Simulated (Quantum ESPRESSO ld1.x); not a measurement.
Results of a calculation; reference values are marked as such.
Species: Am IV. Configuration: [Rn] 5f6. Level of theory: Dirac Kohn-Sham, LDA (Slater exchange, VWN5 correlation), spin-unpolarised, spherical densities, point nucleus; open shells are shared between the two j in proportion to 2j + 1; speed of light set to 116.481 atomic units (0.85 times the physical value, a model run) (ld1.x of Quantum ESPRESSO 7.5).

Radial electron density D(r) = 4 pi r^2 rho(r):

r (bohr),D(r) (e/bohr)
0.001336,73.13
0.001556,83.55
0.001826,95.40
0.002125,107.3
0.002474,119.6
0.002903,132.5
0.00338,144.1
0.003935,154.6
0.004618,163.5
0.005376,169.2
0.006258,171.7
0.007344,170.5
0.00855,165.9
0.009953,158.8
0.01168,150.2
0.0136,143.4
0.01583,140.3
0.01858,143.2
0.02163,152.1
0.02518,165.2
0.02954,179.1
0.03439,186.9
0.04004,185.3
0.04699,173.7
0.0547,159.2
0.06368,150.4
0.07473,154.6
0.087,169.1
0.1013,181.9
0.1189,178.6
0.1384,156.6
0.1611,129.3
0.189,114.8
0.2201,120.3
0.2562,130.7
0.3006,126.7
0.35,104.2
0.4074,75.87
0.4781,54.73
0.5566,45.79
0.648,41.39
0.7604,35.57
0.8853,28.50
1.031,21.94
1.209,16.57
1.408,12.47
1.639,8.793
1.923,5.402
2.239,2.935
2.607,1.346
3.059,0.4812
3.561,0.1455
4.146,0.03499
4.865,0.006012
5.664,0.0008649

D(r) has 4 maxima, at r = 0.00646, 0.0364, 0.107, 0.271 bohr, and minima at 0.0161, 0.0658, 0.194 bohr, inside which lie 2.27, 10.56, 30.02 electrons.

The calculation behind this took 1.7 s of wall time on one thread (processor not recorded).
